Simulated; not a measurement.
All-electron atom: Db19+ in [Rn] (not the ground configuration). All-electron calculation, Dirac Kohn-Sham, BLYP, spin-unpolarised, spherical densities, finite nucleus; Fermi nuclear charge, rms radius 5.96 fm (estimated from 0.836 A^(1/3) + 0.57 fm). Program: a radial shooting solver on a logarithmic mesh with Libxc functionals.

Unscreened Slater integrals over Kohn-Sham orbitals (cm^-1). Large and small components are both included. Empty in this configuration: 5f5/2.

integral          value
F0(6p3/2,6p3/2)  181480
F2(6p3/2,6p3/2)   99274
F0(6p3/2,6p1/2)  190660
G2(6p3/2,6p1/2)   93509
F0(6p3/2,6s1/2)  193540
G1(6p3/2,6s1/2)  113320
F0(6p3/2,5d5/2)  214520
F2(6p3/2,5d5/2)   82429
G1(6p3/2,5d5/2)   22137
G3(6p3/2,5d5/2)   22960
F0(6p3/2,5f5/2)  210130
F2(6p3/2,5f5/2)   87252
G2(6p3/2,5f5/2)   32885
G4(6p3/2,5f5/2)   28964
F0(6p1/2,6p1/2)  202580
F0(6p1/2,6s1/2)  206370
G1(6p1/2,6s1/2)  143520
F0(6p1/2,5d5/2)  233770
G3(6p1/2,5d5/2)   35261
F0(6p1/2,5f5/2)  228130
G2(6p1/2,5f5/2)   52919
F0(6s1/2,6s1/2)  210480
F0(6s1/2,5d5/2)  240500
G2(6s1/2,5d5/2)   44238
F0(6s1/2,5f5/2)  234350
G3(6s1/2,5f5/2)   53523
F0(5d5/2,5d5/2)  308370
F2(5d5/2,5d5/2)  163260
F4(5d5/2,5d5/2)  112600
F0(5d5/2,5f5/2)  293660
F2(5d5/2,5f5/2)  152450
F4(5d5/2,5f5/2)  103690
G1(5d5/2,5f5/2)  189030
G3(5d5/2,5f5/2)  120910
G5(5d5/2,5f5/2)   88050
F0(5f5/2,5f5/2)  281340
F2(5f5/2,5f5/2)  146050
F4(5f5/2,5f5/2)   99097

Timing: the run behind this took 0.24 s (wall time) on one thread (processor not recorded).
